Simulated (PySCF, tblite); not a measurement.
Isomers of [C8H8O]+ (charge +1 and doublet state). Level: GFN2-xTB in tblite, geometry and Hessian alike; calculated harmonic values, unscaled, isolated species. Against measured fundamentals such values can be off by several per cent, at times by over 20. One conformer each. Open shells enter through the occupations alone, without spin polarisation, and single modes of such species can be off by tens of per cent.

Electronic energies: B3LYP/pcH-1 single points on the GFN2-xTB geometries (PySCF, gas phase).

| SMILES | electronic energy, lowest = 0 (kJ/mol) |
| --- | --- |
| [CH2+][C]1C=CC=C1C(C)=O | 163.9 |
| CC(=O)[C+]1[CH][C@@H]2C=C[C@H]12 | 408.3 |
| [CH]1C=C2OCCC2=C[CH+]1 | 0.0 |
| [CH+]=[C]C1=C(C=O)CCC1 | 295.0 |

Q: How do GFN2-xTB zero-point energies change the relative energies?

A: 
```
                          SMILES  ZPE (kJ/mol)  of it from modes above 1550 cm⁻¹  electronic (kJ/mol)  with ZPE, lowest = 0 (kJ/mol)  lowest mode (cm⁻¹)  rings
          [CH]1C=C2OCCC2=C[CH+]1         352.6                             154.1                  0.0                            0.0                 134      2
         [CH2+][C]1C=CC=C1C(C)=O         338.1                             167.3                163.9                          149.3                  60      1
          [CH+]=[C]C1=C(C=O)CCC1         336.2                             165.2                295.0                          278.5                  68      1
CC(=O)[C+]1[CH][C@@H]2C=C[C@H]12         338.2                             167.4                408.3                          394.0                  37      2
```

The zero-point energies span 16.4 kJ/mol, from `[CH+]=[C]C1=C(C=O)CCC1` to `[CH]1C=C2OCCC2=C[CH+]1`. The order is unchanged.

Q: And how do the electronic energies of GFN2-xTB itself compare?

A: `[CH]1C=C2OCCC2=C[CH+]1` 0.0; `[CH2+][C]1C=CC=C1C(C)=O` 241.4; `[CH+]=[C]C1=C(C=O)CCC1` 300.2; `CC(=O)[C+]1[CH][C@@H]2C=C[C@H]12` 375.1 kJ/mol, lowest = 0. Against the energies above, taken from the same isomer `[CH]1C=C2OCCC2=C[CH+]1`, the largest difference is 77.5 kJ/mol.

Q: What do entropy and thermal enthalpy add at 298.15 K and 1 bar (rigid rotor, harmonic oscillator, one conformer each)?

A: 
```csv
SMILES,point group,symmetry number,S (J/(mol K)),H − H(0) (kJ/mol),ZPE + H − H(0) − TS (kJ/mol)
[CH]1C=C2OCCC2=C[CH+]1,Cs,1,350.2,20.81,269.0
[CH2+][C]1C=CC=C1C(C)=O,C1,1,389.0,25.83,247.9
[CH+]=[C]C1=C(C=O)CCC1,C1,1,401.4,26.81,243.3
CC(=O)[C+]1[CH][C@@H]2C=C[C@H]12,C1,1,393.1,25.40,246.5
```

S holds R ln(2S + 1) for the spin.

Wall times with 17 atoms in the input: PySCF (4 runs), 95 s to 2 min each. They ran on one thread of Arm Neoverse V1. The hosts were shared with other jobs, which can slow a run.
